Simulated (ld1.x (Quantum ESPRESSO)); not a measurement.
Building the RRKJ potential for H (LDA (PZ), non-relativistic).

- Element: H (Z = 1)
- Generator: ld1.x (Quantum ESPRESSO) 7.5
- Type: norm-conserving RRKJ (Kleinman–Bylander form)
- Functional: LDA (PZ)
- Relativity: non-relativistic
- Frozen core: none
- Valence charge: 1
- Reference configuration: 1s1
- Partial waves: 1s (bound): rc 1.45 bohr; 2p channel at 0.25 Ry: rc 1.15 bohr
- Local potential: the p channel
- Core correction: none

All-electron outer shells of the reference configuration (LDA (PZ), non-relativistic, ld1.x):

| shell | level (eV) | outermost node (bohr) | outermost maximum (bohr) |
| --- | --- | --- | --- |
| 1s | -6.36 | – | 1.05 |

Problem. Does the generator finish with these settings?

Solution. Yes, a potential is produced and its reference levels are reproduced.

Problem. Estimate the cutoffs (Ry, on a coarse ladder) from which the occupation-weighted sum of valence levels, in a spherical-Bessel basis at the reference potential, stays within 10 and 1 mRy of its value at 400 Ry.

Solution. 18 Ry and 30 Ry.

Problem. What does a ghost test show?

Solution. No extra level below or beside the all-electron valence levels (s, p, d, f tested).

Time and hardware: the run behind this took 0.19 s of wall time on one thread (processor not recorded).
